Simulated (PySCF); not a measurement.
Al$_{2}$Cl$_{6}$, singlet, geometry from GFN2-xTB (such geometries of metal compounds can be far from the true shape); PySCF with M062X/STO-3G.

The PySCF input:
```python
from pyscf import gto, scf, dft

mol = gto.Mole()
mol.atom = '''
    Al    1.624328   -0.000840    0.002051
    Al   -1.624328    0.000840   -0.002051
    Cl    0.000802    1.553454    0.000693
    Cl    2.468503   -0.002098    1.844368
    Cl    2.473155   -0.000457   -1.838127
    Cl   -0.000802   -1.553454   -0.000693
    Cl   -2.473155    0.000457    1.838127
    Cl   -2.468503    0.002098   -1.844368
'''
mol.basis = 'sto-3g'
mol.charge = 0
mol.spin = 0
mol.verbose = 4
mol.build()

mf = dft.RKS(mol)
mf.xc = 'm062x'
mf.grids.prune = dft.gen_grid.sg1_prune
mf.kernel()
```

Q: Predict the main parts of the log of this PySCF run.

A: 
```
PySCF version 2.14.0

[INPUT] verbose = 4
[INPUT] num. atoms = 8
[INPUT] num. electrons = 128
[INPUT] charge = 0
[INPUT] spin (= nelec alpha-beta = 2S) = 0
[INPUT] symmetry False subgroup None
[INPUT] Mole.unit = angstrom
[INPUT] Symbol           X                Y                Z      unit          X                Y                Z       unit  Magmom
[INPUT]  1 Al     1.624328000000  -0.000840000000   0.002051000000 AA    3.069535056463  -0.001587369945   0.003875828281 Bohr   0.0
[INPUT]  2 Al    -1.624328000000   0.000840000000  -0.002051000000 AA   -3.069535056463   0.001587369945  -0.003875828281 Bohr   0.0
[INPUT]  3 Cl     0.000802000000   1.553454000000   0.000693000000 AA    0.001515560352   2.935602607110   0.001309580204 Bohr   0.0
[INPUT]  4 Cl     2.468503000000  -0.002098000000   1.844368000000 AA    4.664794607667  -0.003964645409   3.485350392912 Bohr   0.0
[INPUT]  5 Cl     2.473155000000  -0.000457000000  -1.838127000000 AA    4.673585613599  -0.000863604839  -3.473556612168 Bohr   0.0
[INPUT]  6 Cl    -0.000802000000  -1.553454000000  -0.000693000000 AA   -0.001515560352  -2.935602607110  -0.001309580204 Bohr   0.0
[INPUT]  7 Cl    -2.473155000000   0.000457000000   1.838127000000 AA   -4.673585613599   0.000863604839   3.473556612168 Bohr   0.0
[INPUT]  8 Cl    -2.468503000000   0.002098000000  -1.844368000000 AA   -4.664794607667   0.003964645409  -3.485350392912 Bohr   0.0

nuclear repulsion = 1169.02425848178
number of shells = 40
number of NR pGTOs = 216
number of NR cGTOs = 72
basis = sto-3g
ecp = {}

******** <class 'pyscf.dft.rks.RKS'> ********
method = RKS
initial guess = minao
damping factor = 0
level_shift factor = 0
DIIS = <class 'pyscf.scf.diis.CDIIS'>
diis_start_cycle = 1
diis_space = 8
diis_damp = 0
SCF conv_tol = 1e-09
SCF conv_tol_grad = None
SCF max_cycles = 50
direct_scf = True
direct_scf_tol = 1e-13
XC library pyscf.dft.libxc version 7.1.2
    S. Lehtola, C. Steigemann, M. J. T. Oliveira, and M. A. L. Marques,  SoftwareX 7, 1–5 (2018)
XC functionals = m062x
    Y. Zhao and D. G. Truhlar,  Theor. Chem. Acc. 120, 215 (2008)
    Y. Zhao and D. G. Truhlar,  Theor. Chem. Acc. 120, 215 (2008)
radial grids:
    Treutler-Ahlrichs [JCP 102, 346 (1995); DOI:10.1063/1.469408] (M4) radial grids

becke partition: Becke, JCP 88, 2547 (1988); DOI:10.1063/1.454033
pruning grids: <function sg1_prune>
grids dens level: 3
symmetrized grids: False
atomic radii adjust function: <function treutler_atomic_radii_adjust>
small_rho_cutoff = 0
Set gradient conv threshold to 3.16228e-05
Initial guess from minao.
tot grids = 51704
init E= -3209.77044481697
  HOMO = -0.568793176154943  LUMO = -0.0918639630500844  gap/eV = 12.97790
cycle= 1 E= -3210.72247864399  delta_E= -0.952  |g|= 0.551  |ddm|= 3.48
  HOMO = -0.323309816176663  LUMO = 0.0345533322870156  gap/eV = 9.73795
cycle= 2 E= -3210.82708539502  delta_E= -0.105  |g|= 0.326  |ddm|= 1.89
  HOMO = -0.337698390273208  LUMO = 0.099754984160866  gap/eV = 11.90371
cycle= 3 E= -3210.87097841424  delta_E= -0.0439  |g|= 0.00905  |ddm|= 0.663
  HOMO = -0.33659243747981  LUMO = 0.102075822660756  gap/eV = 11.93677
cycle= 4 E= -3210.87103012979  delta_E= -5.17e-05  |g|= 0.00169  |ddm|= 0.0278
  HOMO = -0.336995045795523  LUMO = 0.102221335074223  gap/eV = 11.95169
cycle= 5 E= -3210.87103212701  delta_E= -2e-06  |g|= 0.000182  |ddm|= 0.0056
  HOMO = -0.336948883675797  LUMO = 0.102126614696332  gap/eV = 11.94785
cycle= 6 E= -3210.87103214523  delta_E= -1.82e-08  |g|= 1.49e-05  |ddm|= 0.000501
  HOMO = -0.336949278306632  LUMO = 0.102126241196966  gap/eV = 11.94785
cycle= 7 E= -3210.8710321454  delta_E= -1.76e-10  |g|= 2.43e-06  |ddm|= 5.05e-05
  HOMO = -0.33694937636871  LUMO = 0.102126408670955  gap/eV = 11.94786
Extra cycle  E= -3210.87103214542  delta_E= -1.91e-11  |g|= 5.96e-07  |ddm|= 9.6e-06
converged SCF energy = -3210.87103214542
```
